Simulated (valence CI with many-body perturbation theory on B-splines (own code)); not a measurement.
E1 line list for Cm LXXXI

Calculated by configuration interaction combined with many-body perturbation theory (CI+MBPT): six valence electrons over a frozen Dirac-Fock core [Ne], a basis of 9 s, 9 p, 8 d, 6 f, 3 g, 1 h functions for each j, with the one-electron correlation potential Σ1, the two-electron term Σ2, the three-electron term Σ3, Breit, model QED; selected CI, second order for the rest, scaled by the run's own slope (own B-spline code, finite nucleus).

No measured spectrum was set against this ion. As an estimate, large intervals hold to a few tenths of a per cent, small ones and those within an open d or f shell to about a per cent. Among the levels kept, up to 1200 cm⁻¹ of a level comes from second order outside the variational space, and about a tenth of that is noise between levels of different J, which matters for small intervals.

Lines 101 to 150 of 187 in falling wavelength, among levels below 1939.5 eV, chosen from the strongest by gf and those to the six lowest levels. Wavelengths and rates use the calculated energies. Electric multipoles are in the length gauge with retardation, E1 and E2 with the static RPA response of the core. Weak lines are less certain than strong ones. Lines between different terms over intervals too small for the method are left out, as are lines whose strength nearly cancels. The highest levels of a list are the least certain.

Levels are named by their leading jj configuration (3d3/2^4 stands for four electrons in 3d with j = 3/2), which in mixed levels can hold well under half, so a name can repeat and another be missing. Letters in brackets count levels of one name in rising energy.

| λ vac (Å) | Upper | Lower | A (s⁻¹) | S (a.u.) |
| --- | --- | --- | --- | --- |
| 19.94 | (3s^2 3p1/2^2 3d5/2^2) J=2 | (3s^2 3p1/2^2 3p3/2 3d5/2) J=3 | 3.22e+11 | 6.29e-03 |
| 19.85 | (3s^2 3p1/2^2 3d3/2 3d5/2) J=3 | (3s^2 3p1/2^2 3p3/2 3d3/2) J=2 | 9.40e+11 | 2.54e-02 |
| 19.78 | (3s^2 3p1/2^2 3d3/2 3d5/2) J=2 | (3s^2 3p1/2^2 3p3/2 3d3/2) J=1 | 7.38e+11 | 1.41e-02 |
| 19.77 | (3s^2 3p1/2^2 3d3/2 3d5/2) J=2 | (3s^2 3p1/2^2 3p3/2 3d3/2) J=3 | 4.34e+10 | 8.28e-04 |
| 19.77 | (3s^2 3p1/2^2 3p3/2 3d5/2) J=1 | (3s^2 3p1/2^2 3p3/2^2) J=0 | 1.19e+12 | 1.36e-02 |
| 19.70 | (3s^2 3p1/2 3p3/2^2 3d5/2) J=2 [a] | (3s^2 3p1/2 3p3/2^3) J=1 | 6.08e+10 | 1.15e-03 |
| 19.66 | (3s^2 3p1/2 3p3/2^2 3d5/2) J=2 [b] | (3s^2 3p1/2 3p3/2^3) J=2 | 3.97e+11 | 7.44e-03 |
| 19.60 | (3s^2 3p1/2^2 3d3/2 3d5/2) J=4 | (3s^2 3p1/2^2 3p3/2 3d3/2) J=3 | 1.27e+12 | 4.24e-02 |
| 19.58 | (3s^2 3p1/2 3p3/2^2 3d5/2) J=1 [b] | (3s^2 3p1/2 3p3/2^3) J=2 | 5.85e+11 | 6.50e-03 |
| 19.53 | (3s^2 3p1/2^2 3d3/2 3d5/2) J=1 | (3s^2 3p1/2^2 3p3/2 3d3/2) J=0 | 6.36e+11 | 7.01e-03 |
| 19.52 | (3s^2 3p1/2^2 3d3/2 3d5/2) J=1 | (3s^2 3p1/2^2 3p3/2 3d3/2) J=1 | 5.87e+11 | 6.47e-03 |
| 19.42 | (3s^2 3p1/2^2 3p3/2 3d5/2) J=3 | (3s^2 3p1/2^2 3p3/2^2) J=2 | 2.10e+12 | 5.31e-02 |
| 19.38 | (3s^2 3p1/2^2 3d3/2 3d5/2) J=2 | (3s^2 3p1/2^2 3p3/2 3d3/2) J=2 | 4.60e+11 | 8.27e-03 |
| 19.34 | (3s^2 3p1/2^2 3d5/2^2) J=0 | (3s^2 3p1/2^2 3p3/2 3d5/2) J=1 | 2.81e+12 | 1.00e-02 |
| 19.31 | (3s^2 3p1/2 3p3/2^2 3d5/2) J=3 [c] | (3s^2 3p1/2 3p3/2^3) J=2 | 2.53e+12 | 6.29e-02 |
| 19.29 | (3s^2 3p1/2 3p3/2^2 3d5/2) J=2 [b] | (3s^2 3p1/2 3p3/2^3) J=1 | 1.66e+12 | 2.95e-02 |
| 19.27 | (3s^2 3p1/2 3p3/2^2 3d5/2) J=2 [c] | (3s^2 3p1/2 3p3/2^3) J=2 | 1.76e+12 | 3.10e-02 |
| 19.25 | (3s^2 3p1/2^2 3d5/2^2) J=4 | (3s^2 3p1/2^2 3p3/2 3d5/2) J=4 | 6.28e+11 | 1.99e-02 |
| 19.22 | (3s^2 3p1/2 3p3/2^2 3d5/2) J=1 [b] | (3s^2 3p1/2 3p3/2^3) J=1 | 1.58e+12 | 1.66e-02 |
| 19.20 | (3s^2 3p1/2^2 3d5/2^2) J=2 | (3s^2 3p1/2^2 3p3/2 3d5/2) J=2 | 1.61e+12 | 2.82e-02 |
| 19.13 | (3s^2 3p1/2^2 3d3/2 3d5/2) J=1 | (3s^2 3p1/2^2 3p3/2 3d3/2) J=2 | 8.06e+10 | 8.36e-04 |
| 18.92 | (3s^2 3p1/2^2 3p3/2 3d5/2) J=1 | (3s^2 3p1/2^2 3p3/2^2) J=2 | 1.57e+11 | 1.58e-03 |
| 18.92 | (3s^2 3p1/2 3p3/2^2 3d5/2) J=2 [c] | (3s^2 3p1/2 3p3/2^3) J=1 | 1.15e+12 | 1.93e-02 |
| 13.78 | (3s^2 3p1/2 3p3/2^2 3d5/2) J=5 | (3s^2 3p1/2^2 3d3/2 3d5/2) J=4 | 5.49e+09 | 7.80e-05 |
| 13.72 | (3s^2 3p1/2^2 3d5/2^2) J=4 | (3s^2 3p1/2^2 3p3/2 3d3/2) J=3 | 3.88e+09 | 4.46e-05 |
| 13.52 | (3s^2 3p1/2^2 3d5/2^2) J=2 | (3s^2 3p1/2^2 3p3/2 3d3/2) J=1 | 4.42e+09 | 2.69e-05 |
| 13.51 | (3s^2 3p1/2^2 3d5/2^2) J=2 | (3s^2 3p1/2^2 3p3/2 3d3/2) J=3 | 1.28e+09 | 7.79e-06 |
| 13.34 | (3s^2 3p1/2 3p3/2^3) J=1 | (3s^2 3p1/2^2 3p3/2 3d3/2) J=0 | 1.15e+09 | 4.05e-06 |
| 13.33 | (3s^2 3p1/2^2 3d5/2^2) J=2 | (3s^2 3p1/2^2 3p3/2 3d3/2) J=2 | 1.82e+09 | 1.07e-05 |
| 13.33 | (3s^2 3p1/2 3p3/2^3) J=1 | (3s^2 3p1/2^2 3p3/2 3d3/2) J=1 | 1.97e+09 | 6.91e-06 |
| 13.16 | (3s^2 3p1/2 3p3/2^3) J=2 | (3s^2 3p1/2^2 3p3/2 3d3/2) J=1 | 7.75e+09 | 4.36e-05 |
| 13.16 | (3s^2 3p1/2 3p3/2^3) J=2 | (3s^2 3p1/2^2 3p3/2 3d3/2) J=3 | 4.16e+07 | 2.34e-07 |
| 13.15 | (3s^2 3p1/2 3p3/2^3) J=1 | (3s^2 3p1/2^2 3p3/2 3d3/2) J=2 | 8.80e+05 | 2.96e-09 |
| 13.01 | (3s^2 3p1/2^2 3d5/2^2) J=0 | (3s^2 3p1/2^2 3p3/2 3d3/2) J=1 | 2.66e+08 | 2.89e-07 |
| 12.98 | (3s^2 3p1/2 3p3/2^3) J=2 | (3s^2 3p1/2^2 3p3/2 3d3/2) J=2 | 6.24e+09 | 3.37e-05 |
| 9.949 | (3s 3p1/2^2 3p3/2^2 3d3/2) J=4 | (3s^2 3p1/2^2 3p3/2 3d5/2) J=3 | 1.09e+11 | 4.76e-04 |
| 9.810 | (3s 3p1/2^2 3p3/2^2 3d3/2) J=3 [a] | (3s^2 3p1/2^2 3p3/2 3d5/2) J=2 | 4.47e+10 | 1.46e-04 |
| 9.724 | (3s 3p1/2^2 3p3/2^2 3d3/2) J=2 [b] | (3s^2 3p1/2^2 3p3/2 3d5/2) J=1 | 6.23e+10 | 1.41e-04 |
| 9.656 | (3s 3p1/2^2 3p3/2^2 3d3/2) J=3 [b] | (3s^2 3p1/2^2 3p3/2 3d5/2) J=3 | 2.92e+10 | 9.09e-05 |
| 8.146 | (3s 3p1/2^2 3p3/2^2 3d3/2) J=2 [a] | (3s^2 3p1/2^2 3p3/2 3d3/2) J=1 | 1.97e+12 | 2.62e-03 |
| 8.145 | (3s 3p1/2^2 3p3/2^2 3d3/2) J=2 [a] | (3s^2 3p1/2^2 3p3/2 3d3/2) J=3 | 1.35e+10 | 1.79e-05 |
| 8.120 | (3s 3p1/2^2 3p3/2^2 3d3/2) J=1 [a] | (3s^2 3p1/2^2 3p3/2 3d3/2) J=0 | 2.35e+12 | 1.86e-03 |
| 8.119 | (3s 3p1/2^2 3p3/2^2 3d3/2) J=1 [a] | (3s^2 3p1/2^2 3p3/2 3d3/2) J=1 | 1.67e+12 | 1.32e-03 |
| 8.078 | (3s 3p1/2^2 3p3/2^2 3d3/2) J=2 [a] | (3s^2 3p1/2^2 3p3/2 3d3/2) J=2 | 1.00e+12 | 1.30e-03 |
| 8.074 | (3s 3p1/2^2 3p3/2^2 3d3/2) J=3 [a] | (3s^2 3p1/2^2 3p3/2 3d3/2) J=3 | 2.78e+11 | 5.05e-04 |
| 8.051 | (3s 3p1/2^2 3p3/2^2 3d3/2) J=1 [a] | (3s^2 3p1/2^2 3p3/2 3d3/2) J=2 | 6.89e+10 | 5.32e-05 |
| 8.041 | (3s 3p1/2^2 3p3/2^2 3d3/2) J=4 | (3s^2 3p1/2^2 3p3/2 3d3/2) J=3 | 4.82e+12 | 1.11e-02 |
| 8.016 | (3s^2 3p1/2 3p3/2^2 3d3/2) J=1 [a] | (3s^2 3p1/2^2 3p3/2^2) J=0 | 1.38e+12 | 1.05e-03 |
| 8.008 | (3s 3p1/2^2 3p3/2^2 3d3/2) J=3 [a] | (3s^2 3p1/2^2 3p3/2 3d3/2) J=2 | 4.15e+12 | 7.36e-03 |
| 7.970 | (3s 3p1/2^2 3p3/2^3) J=2 | (3s^2 3p1/2^2 3p3/2^2) J=2 | 7.73e+12 | 9.66e-03 |

Cost: the run behind this took 6.9 min of wall time on one thread of Intel Xeon at 2.3 GHz. The host was shared with other jobs.
